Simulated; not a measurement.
Input (revPBE/def2-TZVPD):

Input:
```yaml
crystal:
  periodic: [false, false, false]
  atoms:
    - {symbol: C, position_ang: [-2.28724345, 0.20998892, 0.43283074]}
    - {symbol: C, position_ang: [-1.40997046, -0.75502001, -0.27545508]}
    - {symbol: C, position_ang: [-0.00230147, -0.14598048, -0.43262285]}
    - {symbol: O, position_ang: [0.31940458, 0.42432585, -1.44564325]}
    - {symbol: C, position_ang: [0.91978405, -0.28515200, 0.76129804]}
    - {symbol: C, position_ang: [2.20796325, 0.51450266, 0.64573464]}
    - {symbol: H, position_ang: [-2.68197859, 1.06613958, -0.09538699]}
    - {symbol: H, position_ang: [-2.41875625, 0.16515991, 1.50443418]}
    - {symbol: H, position_ang: [-1.33546817, -1.69361803, 0.27887023]}
    - {symbol: H, position_ang: [-1.77492495, -0.95800834, -1.28370321]}
    - {symbol: H, position_ang: [0.35284850, -0.00886111, 1.65600909]}
    - {symbol: H, position_ang: [1.12975223, -1.35592701, 0.87356612]}
    - {symbol: H, position_ang: [2.83855422, 0.35660265, 1.52155353]}
    - {symbol: H, position_ang: [1.99694266, 1.58077797, 0.56101824]}
    - {symbol: H, position_ang: [2.76840224, 0.22309281, -0.24192797]}
basis:
  gaussian:
    orbitals: def2-TZVPD
hamiltonian:
  xc: {name: revPBE}
magnetization: {spin_polarized: true, initial_magnetization: 1}
output: {forces: true}
```

Output:

```
Functional definition: revPBE
integrals: 0.26 GiB planned
1513 factors; their error is unknown
0.47 GiB of the device are held for the grids
1.80 GiB of device memory are held for the factors and their scratch space
mean field: 2.33 GiB planned
mean field evaluation 1: about -7361.5113 eV, gradient 6.0e1 eV
mean field evaluation 2: about -7332.4719 eV, gradient 9.5e1 eV
mean field evaluation 4: about -7377.2422 eV, gradient 1.4e1 eV
mean field evaluation 8: about -7377.9731 eV, gradient 4.0e-1 eV
mean field evaluation 16: about -7377.9088 eV, gradient 1.1e-3 eV
mean field -7377.90874860 eV, -271.1331455849 hartree, gradient 7.4e-5 eV, S^2 0.754833; 0 other end points of the search recorded, 0 dependent functions left out
the calculation of the forces begins
reference -7377.90882393 eV, -271.1331483531 hartree; 24, 23 occupied and 282, 283 virtual orbitals, 1513 factors
Total energy: -7377.90882393 eV, -271.1331483531 hartree
Atom 0 at    -2.287243     0.209989     0.432831 Å, force     0.021807    -0.108153    -0.064383 eV/Å
Atom 1 at    -1.409970    -0.755020    -0.275455 Å, force    -0.221293    -0.009228     0.086182 eV/Å
Atom 2 at    -0.002301    -0.145980    -0.432623 Å, force    -0.148012    -0.329880     0.615432 eV/Å
Atom 3 at     0.319405     0.424326    -1.445643 Å, force     0.300196     0.556320    -1.021806 eV/Å
Atom 4 at     0.919784    -0.285152     0.761298 Å, force     0.096527     0.067881     0.010918 eV/Å
Atom 5 at     2.207963     0.514503     0.645735 Å, force    -0.022433    -0.037024     0.036890 eV/Å
Atom 6 at    -2.681979     1.066140    -0.095387 Å, force    -0.132227     0.266192    -0.153393 eV/Å
Atom 7 at    -2.418756     0.165160     1.504434 Å, force    -0.047243    -0.001659     0.330937 eV/Å
Atom 8 at    -1.335468    -1.693618     0.278870 Å, force     0.013092    -0.276770     0.152876 eV/Å
Atom 9 at    -1.774925    -0.958008    -1.283703 Å, force    -0.098363    -0.069188    -0.292329 eV/Å
Atom 10 at     0.352849    -0.008861     1.656009 Å, force    -0.149906     0.053882     0.262452 eV/Å
Atom 11 at     1.129752    -1.355927     0.873566 Å, force     0.057040    -0.307148     0.051982 eV/Å
Atom 12 at     2.838554     0.356603     1.521554 Å, force     0.187018    -0.036038     0.238936 eV/Å
Atom 13 at     1.996943     1.580778     0.561018 Å, force    -0.036851     0.302213    -0.016994 eV/Å
Atom 14 at     2.768402     0.223093    -0.241928 Å, force     0.180647    -0.071398    -0.237701 eV/Å
Dipole moment:    -0.054198    -0.250823     0.460354 e Å
```

It need not be the lowest isomer of its formula.
